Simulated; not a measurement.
Q: The mean radii <r> (bohr) of the occupied orbitals of an atom or ion are listed with their occupations. Calculated with a radial shooting solver on a logarithmic mesh with Libxc functionals: Dirac Kohn-Sham, PBE, spin-unpolarised, spherical densities, finite nucleus; Fermi nuclear charge, rms radius of each element as measured or else 0.836 A^(1/3) + 0.57 fm.

orbital  occ.      <r>
1s1/2       2  0.01281
2s1/2       2  0.05290
2p1/2       2  0.04254
2p3/2       4  0.05333
3s1/2       2   0.1380
3p1/2       2   0.1292
3p3/2       4   0.1486
3d3/2       4   0.1278
3d5/2       6   0.1334
4s1/2       2   0.2987
4p1/2       2   0.2961
4p3/2       4   0.3337
4d3/2       4   0.3287
4d5/2       6   0.3397
4f5/2       6   0.3250
4f7/2       8   0.3303
5s1/2       2   0.6142
5p1/2       2   0.6352
5p3/2       4   0.7148
5d3/2       4   0.7896
5d5/2       6   0.8172
6s1/2       2    1.347
6p1/2       2    1.497
6p3/2       4    1.743
5f5/2       3    1.203
5f7/2       4    1.240
7s1/2       2    3.483

Name the element and its charge. Open shells, if any, are shared by 2j + 1.

A: Z = 96, curium, charge +1: Cm+ in [Rn] 5f7 7s2. The 1s radius gives Z: for a bare nucleus <r> = (2 gamma + 1)/(2Z) with gamma = sqrt(1 - (Z/c)^2), 0.01264 bohr for Z = 96, and screening makes it slightly larger (0.01281 here). The occupations add up to 95, and the charge is Z minus that.

Run time: the calculation behind this took 0.29 s on one thread (processor not recorded).
